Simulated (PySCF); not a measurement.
Spinor energies of Fm⁷⁶⁺ (fermium, charge +76)

Start: [Ar] 3d6; 3d3/2 filled at m_j = -3/2, -1/2, +1/2, +3/2; 3d5/2 filled at m_j = +3/2, +5/2. Calculated with PySCF 2.14 in an uncontracted even-tempered set (15 s from 30 bohr⁻², ratio 2.8; 13 p from 39 bohr⁻², ratio 2.8; 8 d from 39 bohr⁻², ratio 2.8; 3 f from 130 bohr⁻², ratio 3): generalised Hartree-Fock with the X2C-1e Hamiltonian and a Gaussian nucleus; one run each with spin-orbit coupling (SO) switched off, then screened by Boettger's factors.

```
spinor shell  electrons  ε, spin-free (eV)  ε, screened SO (eV)  weight of nominal j (screened SO)  rms radius, screened SO (bohr)
       1s1/2          2          -148973.3            -148829.8                              1.000                          0.0133
       2s1/2          2           -33701.2             -33650.5                              1.000                          0.0540
       2p1/2          2           -28341.6             -32771.0                              1.000                          0.0449
       2p3/2          4           -28341.6             -26860.3                              1.000                          0.0553
       3s1/2          2           -12666.3             -12650.6                              1.000                           0.135
       3p1/2          2           -11145.1             -12294.3                              1.000                           0.127
       3d3/2          4           -10110.8             -10274.0                              0.999                           0.124
       3d5/2          2           -10110.8              -9975.4                              0.999                           0.129
```

(1) Where does 3p3/2 lie, and what is the 3p spin-orbit splitting (screened SO)?

| quantity | spin-free | screened SO |
| --- | --- | --- |
| E (hartree) | -28266.24278 | -28429.19630 |
| M_J | 4 | 4 |
| ⟨J²⟩ | 20.000 | 20.001 |
| ⟨L²⟩ | 6.000 | 14.147 |
| ⟨S²⟩ | 6.000 | 2.778 |

Each row is a mean over spinors that exchange with the open shell spreads, by up to 53.918 eV (3p3/2).

Breit and QED terms are absent; they matter most for the inner s and p1/2 levels.

Densities and radii are taken from the X2C orbitals without a picture-change correction, which distorts them close to the nucleus.

Without spin-orbit coupling the j labels of p, d and f shells carry no meaning; the spin-free column gives the mean over the occupied spinors of each nl shell.

Answers

(1) At -10745.3 eV, 1549.0 eV above 3p1/2.

Timing: of two timed runs behind this, the shorter took 6.7 s of wall time and the longer 14 s, on one thread of Arm Neoverse V1. The hosts were shared with other jobs. Work shared with other runs, such as the integrals, isn't counted.
